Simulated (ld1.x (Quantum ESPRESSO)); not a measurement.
**fermium (Fm) ultrasoft: all-electron and pseudo phase curves**

fermium (Fm), ultrasoft, made with ld1.x (Quantum ESPRESSO) 7.5 (LDA (PZ), scalar-relativistic). Core [Xe] 4f14 5d10, reference 5f11 6s2 6p6 6d1 7s2 7p0. Waves: 6s (bound): rcut 1.60, rcutus 1.75 bohr; 7s (bound): rcut 1.60, rcutus 1.75 bohr; 6p (bound): rcut 2.10, rcutus 2.80 bohr; 7p (bound, empty): rcut 2.10, rcutus 2.80 bohr; 6d (bound): rcut 1.85, rcutus 2.55 bohr; 6d channel at 1.4 Ry: rcut 1.85, rcutus 2.55 bohr; 5f (bound): rcut 1.20, rcutus 1.30 bohr; 5f channel at -0.1 Ry: rcut 1.20, rcutus 1.30 bohr. Local part: all-electron potential smoothed inside 2.80 bohr (lloc = -1). Core correction: none. Augmentation charge: PSQ, inside the norm-conserving radii.

The phase is arctan(r·u′/u) with u = r·R(r), unwrapped; energies in Ry, scanned from -7 to 5 Ry. A pole is an energy at which the radial function vanishes at the test radius. The pseudo phase is shifted by a multiple of π to meet the all-electron one at the reference energy, and phase errors are pseudo minus all-electron; the curves can meet again beyond the range given. Levels narrower than the energy grid can be missing from the lists of poles.

Problem. For each channel, where are the poles, and over which energies does the pseudopotential scatter like the atom?

Solution.

| channel | radius (bohr) | reference energy (Ry) | poles, all-electron | poles, pseudo | unbroken range about the reference energy with phases within 0.05 rad | phase error 1 Ry above the reference energy (rad) |
| --- | --- | --- | --- | --- | --- | --- |
| s | 3.04 | -0.37 | -4.73, 1.59 | -4.73, 1.57 | below 3.7 | -0.001 |
| p | 3.04 | -0.09 | -1.97, 3.43 | -1.98, 2.00 | below 0.5 | -0.221 |
| d | 3.04 | -0.13 | 0.66 | 0.66 | the whole range | +0.000 |
| f | 3.04 | -0.72 | -0.69, 3.55 | -0.69, 3.61 | the whole range | +0.000 |

Phases in the f channel:

| E (Ry) | all-electron | pseudo |
| --- | --- | --- |
| -7.00 | 1.451 | 1.451 |
| -6.48 | 1.447 | 1.447 |
| -5.96 | 1.442 | 1.442 |
| -5.44 | 1.437 | 1.437 |
| -4.92 | 1.431 | 1.431 |
| -4.40 | 1.423 | 1.423 |
| -3.88 | 1.415 | 1.415 |
| -3.36 | 1.405 | 1.405 |
| -2.84 | 1.393 | 1.393 |
| -2.32 | 1.377 | 1.377 |
| -1.80 | 1.356 | 1.356 |
| -1.28 | 1.321 | 1.321 |
| -0.76 | 0.650 | 0.651 |
| -0.24 | -1.849 | -1.849 |
| 0.28 | -1.947 | -1.947 |
| 0.80 | -2.137 | -2.136 |
| 1.32 | -2.752 | -2.748 |
| 1.84 | -4.014 | -4.007 |
| 2.36 | -4.455 | -4.450 |
| 2.88 | -4.610 | -4.605 |
| 3.40 | -4.694 | -4.688 |
| 3.92 | -4.755 | -4.746 |
| 4.44 | -4.814 | -4.800 |
| 4.96 | -4.889 | -4.860 |

The run behind this took 5.2 s on one thread (processor not recorded).
